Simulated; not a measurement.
Problem. Neutral uranium: order these configurations by energy. All-electron calculation, non-relativistic Kohn-Sham, PBE, spin-polarised, spherical densities, point nucleus. Program: a radial shooting solver on a logarithmic mesh with Libxc functionals. Open shells are filled with parallel spins first. [Rn] 5f3 6d1 7s1 7p1; [Rn] 5f3 6d1 7s2; [Rn] 5f3 6d2 7s1; [Rn] 5f3 7s2 7p1; [Rn] 5f4 6d1 7p1; [Rn] 5f4 6d1 7s1; [Rn] 5f4 6d2; [Rn] 5f4 7s1 7p1; [Rn] 5f4 7s2; [Rn] 5f5 6d1; [Rn] 5f5 7s1.

Solution. From the lowest, in eV above it: [Rn] 5f5 7s1 0.000; [Rn] 5f5 6d1 1.295; [Rn] 5f4 6d1 7s1 1.928; [Rn] 5f4 7s2 1.992; [Rn] 5f4 6d2 2.770; [Rn] 5f4 7s1 7p1 3.305; [Rn] 5f4 6d1 7p1 3.636; [Rn] 5f3 6d2 7s1 6.240; [Rn] 5f3 6d1 7s2 7.228; [Rn] 5f3 6d1 7s1 7p1 8.550; [Rn] 5f3 7s2 7p1 10.325.

Time and hardware: 11 timed runs behind this needed 0.19 to 2.6 s of wall time each (median 0.21 s), on one thread (processor not recorded).
